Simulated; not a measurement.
Values are calculated unless marked as measured or tabulated.
Isoelectronic series with 49 electrons, each ion in its NIST ground configuration. Code: a radial shooting solver on a logarithmic mesh with Libxc functionals. Model: scalar-relativistic Kohn-Sham, PBEsol, spin-polarised, spherical densities, finite nucleus; open shells are filled with parallel spins first (spin-orbit coupling, left out, can overturn this in heavy ions); Fermi nuclear charge, rms radius of each element as measured or else 0.836 A^(1/3) + 0.57 fm. Total energies (hartree) and orbital eigenvalues (eV) (* marks an orbital that is empty in some or all of the ions):

In: configuration [Kr] 4d10 5s2 5p1; E (hartree) -5878.82398; 5p down* -2.0881; 5p up* -2.7936; 5s down* -7.8912
Xe5+: configuration [Kr] 4d10 5s2 5p1; E (hartree) -7438.05083; 5p down* -58.4958; 5p up* -59.8343; 5s down* -73.1769
Pr10+: configuration [Kr] 4d10 5s2 5p1; E (hartree) -9207.6103; 5p down* -150.5961; 5p up* -152.3648; 5s down* -174.5473
Gd15+: configuration [Kr] 4d10 4f3; E (hartree) -11195.7234; 5p down* -261.7176; 5p up* -263.9194; 5s down* -294.9007
Tm20+: configuration [Kr] 4d10 4f3; E (hartree) -13411.1067; 5p down* -412.1133; 5p up* -414.3063; 5s down* -457.7184
W25+: configuration [Kr] 4d10 4f3; E (hartree) -15861.1492; 5p down* -592.6552; 5p up* -594.9273; 5s down* -653.2743
Au30+: configuration [Kr] 4d10 4f3; E (hartree) -18556.9194; 5p down* -803.3783; 5p up* -805.7771; 5s down* -882.3944
Po35+: configuration [Kr] 4d10 4f3; E (hartree) -21511.4819; 5p down* -1044.554; 5p up* -1047.110; 5s down* -1146.338
Ac40+: configuration [Kr] 4d10 4f3; E (hartree) -24740.8095; 5p down* -1316.603; 5p up* -1319.337; 5s down* -1446.780
Pu45+: configuration [Kr] 4d10 4f3; E (hartree) -28263.5428; 5p down* -1620.061; 5p up* -1622.990; 5s down* -1785.813
Es50+: configuration [Kr] 4d10 4f3; E (hartree) -32105.4851; 5p down* -1955.556; 5p up* -1958.695; 5s down* -2166.225

Run times: 11 timed runs behind this took 0.27 to 0.3 s of wall time each (median 0.27 s), on one thread (processor not recorded).
